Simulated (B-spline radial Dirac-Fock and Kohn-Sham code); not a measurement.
The N6-O45O45 Auger spectrum of Lr²⁺

System: lawrencium as Lr²⁺ in the configuration [Rn] 5f14 7s1.

Method: ΔSCF Dirac-Fock with Breit, self-energy and vacuum polarisation, finite nucleus, configuration average. Computed with a B-spline atomic structure program. The two-hole levels come from diagonalising the Coulomb interaction among the jj configurations; intensities are independent-particle Coulomb rates. Kinetic energies are from the vacuum level. Correlation and solid-state effects are left out. Open outer shells are spectators and are not coupled to the holes.

| kinetic energy (eV) | J | leading jj holes (weight) | leading LS term (weight) |
| --- | --- | --- | --- |
| 271.9 | 0 | O4O4 (0.98) | ¹S0 (0.52) |
| 278.3 | 2 | O4O4 (0.99) | ³F2 (0.59) |
| 292.9 | 4 | O4O5 (0.99) | ¹G4 (0.87) |
| 293.4 | 1 | O4O5 (1.00) | ³P1 (1.00) |
| 294.5 | 2 | O4O5 (0.99) | ³P2 (0.51) |
| 297.0 | 3 | O4O5 (1.00) | ³F3 (1.00) |
| 306.5 | 0 | O5O5 (0.98) | ³P0 (0.52) |
| 311.5 | 2 | O5O5 (1.00) | ¹D2 (0.49) |
| 313.7 | 4 | O5O5 (0.99) | ³F4 (0.87) |

The intensity is shared as follows: 292.9 eV 50.6 %, 278.3 eV 21.0 %, 297.0 eV 9.7 %, 311.5 eV 8.3 %, 313.7 eV 5.6 %, 294.5 eV 2.6 %, 271.9 eV 1.9 %, 306.5 eV 0.3 %, 293.4 eV 0.0 %.

The strongest line, by its leading LS label ¹G4, lies at 292.9 eV. The mean weight of the leading component is 0.99 in jj and 0.71 in LS coupling, so jj labels describe these levels better.

Run: 110 s of CPU time on 1 thread of Neoverse-N1 (shared host), peak memory 0.68 GiB.
